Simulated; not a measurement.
Dispersion coefficients C6 (hartree bohr^6) between ground-configuration atoms and ions, from the Casimir-Polder integral (3/pi) of alpha_A(iw) alpha_B(iw). All-electron calculation, scalar-relativistic Kohn-Sham, PBE, spin-unpolarised, spherical densities, finite nucleus; Fermi nuclear charge, rms radius of each element as measured or else 0.836 A^(1/3) + 0.57 fm. Program: a radial shooting solver on a logarithmic mesh with Libxc functionals. Response by self-consistent Sternheimer equations with the Hartree and adiabatic LDA kernel, the relativistic mass of each level held fixed and spin-orbit coupling left out. For heavy and open-shell atoms this level of theory can miss by tens of per cent.

C6      Nb+   At2+     Hs    Lr+    Cf+
Nb+   202.2
At2+  159.0  136.2
Hs    345.4  276.4  593.9
Lr+   315.0  244.7  538.3  493.6
Cf+   307.8  235.6  522.6  482.0  473.9

Static polarisabilities (bohr^3): Nb+ ([Kr] 4d4) 31.35, At2+ ([Hg] 6p3) 16.39, Hs ([Rn] 5f14 6d6 7s2) 47.10, Lr+ ([Rn] 5f14 7s2) 48.05, Cf+ ([Rn] 5f10 7s1) 52.71. The combination rule 2 Ca Cb / ((alpha_b/alpha_a) Ca + (alpha_a/alpha_b) Cb) gives 308.2 for Cf+-Nb+, against 307.8 from the integral.

Timing: 5 timed runs behind this took 0.94 to 3.7 s of wall time each (median 1.2 s), on one thread (processor not recorded).
